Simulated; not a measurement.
A set of 12 reactions (substitution), with CCSD(T)/CBS values in kJ/mol:

```tsv
reaction	ΔE
`C/C=C/CCC` + `[NH2][AlH2]` → `C/C=C\[NH][AlH2]` + `CCC`	15.8
`C[CH2][Cd][OH]` + `C=C(N)O` → `C=C(O)NC` + `[CH3][Cd][OH]`	6.2
`N[CH](F)[GeH3]` + CH₃SH → `CSC(N)F` + GeH₄	1.2
`CN[Si](F)(F)F` + `C[Si](N)(O)Br` → `CO[Si](C)(N)Br` + `N[Si](F)(F)F`	14.2
`B[CH2][GeH2][CH3]` + `C/N=C/O` → `BCO/C=N/C` + `[CH3][GeH3]`	99.9
`OCC1CO1` + NH₃ → `NCC1CO1` + H₂O	-9.0
`CCCC(=O)O` + H₂S → `O=C(O)CS` + `CC`	22.0
`CC(=N)CI` + HCl → `ClCI` + `CC=N`	64.7
`CC1=NC1` + H₂S → `SC1=NC1` + CH₄	6.7
`C[O][Al]([OH])[SiH3]` + `[SH][Cd][Cl]` → `C[S][Cd][Cl]` + `[OH][Al]([OH])[SiH3]`	-35.3
`B[CH2][GeH2][CH3]` + `O[Si](O)(O)O` → `CO[Si](O)(O)O` + `B[CH2][GeH3]`	99.3
`BC(O)CC` + `[NH2][AlH2]` → `CC[NH][AlH2]` + `BCO`	53.6
```

Program: an electronic-structure code. Geometries: PBE0-D4/def2-TZVP. ΔE: electronic, gas phase. CCSD(T)/CBS is the MP2 limit (def2-TZVPP, def2-QZVPP) plus CCSD(T) − MP2 in def2-TZVPP, frozen cores. This one scheme is used for every species. Double bonds are as drawn, so ΔE can hold a change between cis and trans. Functionals use def2-TZVPP. B3LYP here is the variant with VWN-RPA as its local correlation; programs differ in this. def2 core potentials past Kr. For Br, Cd, Ge, I outer-core shells are correlated without core-valence functions, which leaves a few kJ/mol of doubt a bond. Scalar relativity is left out up to krypton. One conformer a species, not always the lowest. Close contacts that the SMILES don't draw, and that count in the energies: O···B 1.67 Å in `BC(O)CC`; O···B 1.68 Å in `BCO`.

(1) Give the mean, mean absolute and largest difference (level minus CCSD(T)/CBS, kJ/mol) for: PBE-D4, PBE0-D4, B3LYP-D4, ωB97M-V, B2PLYP, PBE, r2SCAN, B3LYP, HF/def2-TZVPP, MP2/def2-TZVPP, SCS-MP2/def2-TZVPP, CCSD/def2-TZVPP, SCS-MP2/def2-QZVPP, HF/CBS(def2). (An estimate is asked.)

The largest T1 diagnostic in the set is 0.014, for `[CH3][Cd][OH]` (customary mark 0.02).

CCSD(T)/CBS is a level of theory with its own doubt, and the functionals carry their triple-zeta basis error, so these figures describe this set and don't rank the functionals.

## Answers

(1) The program gave:
```json
{"level": "PBE-D4", "mean": "-4.3", "mean absolute": "5.4", "largest": "-13.1"}
{"level": "PBE0-D4", "mean": "-2.5", "mean absolute": "3.6", "largest": "-9.2"}
{"level": "B3LYP-D4", "mean": "-4.4", "mean absolute": "6.2", "largest": "-12.7"}
{"level": "ωB97M-V", "mean": "-1.4", "mean absolute": "2.9", "largest": "-6.7"}
{"level": "B2PLYP", "mean": "-3.0", "mean absolute": "4.5", "largest": "-8.7"}
{"level": "PBE", "mean": "-4.7", "mean absolute": "6.5", "largest": "-14.4"}
{"level": "r2SCAN", "mean": "-3.1", "mean absolute": "4.7", "largest": "-11.0"}
{"level": "B3LYP", "mean": "-4.9", "mean absolute": "7.5", "largest": "-15.6"}
{"level": "HF/def2-TZVPP", "mean": "-3.2", "mean absolute": "9.5", "largest": "-26.8"}
{"level": "MP2/def2-TZVPP", "mean": "1.0", "mean absolute": "2.9", "largest": "7.8"}
{"level": "SCS-MP2/def2-TZVPP", "mean": "-0.6", "mean absolute": "1.6", "largest": "-3.2"}
{"level": "CCSD/def2-TZVPP", "mean": "0.8", "mean absolute": "2.7", "largest": "7.1"}
{"level": "SCS-MP2/def2-QZVPP", "mean": "-0.9", "mean absolute": "1.1", "largest": "-2.3"}
{"level": "HF/CBS(def2)", "mean": "-3.5", "mean absolute": "9.9", "largest": "-28.1"}
```

Wall times of runs on species here (2 to 18 atoms): PBE-D4/def2-TZVPP single point (45 runs), 0.2 to 7 s each on 2 to 4 threads, plus one NVIDIA H100 GPU for 3 of the runs; B3LYP-D4/def2-TZVPP single point (45 runs), 0.25 to 11 s each on 2 to 4 threads, plus one NVIDIA H100 GPU for 3 of the runs; wB97M-V/def2-TZVPP single point (45 runs), 0.55 to 23 s each on 2 to 4 threads, plus one NVIDIA H100 GPU for 3 of the runs; CCSD(T)/def2-QZVPP single point (12 runs), 0.95 s to 4.8 min each on 2 to 4 threads, plus one NVIDIA H100 GPU for 3 of the runs; PBE0-D4/def2-TZVP relaxation (45 runs), 0.6 s to 1.8 min each on 2 to 4 threads, plus one NVIDIA H100 GPU for 4 of the runs; PBE0-D4/def2-TZVP vibrational analysis (34 runs), 0.8 s to 4.1 min each on 2 to 4 threads. They ran on various AMD EPYC, Arm Neoverse and Intel Xeon processors (where recorded). Some hosts and some GPUs were shared with other jobs. The program was a development build.
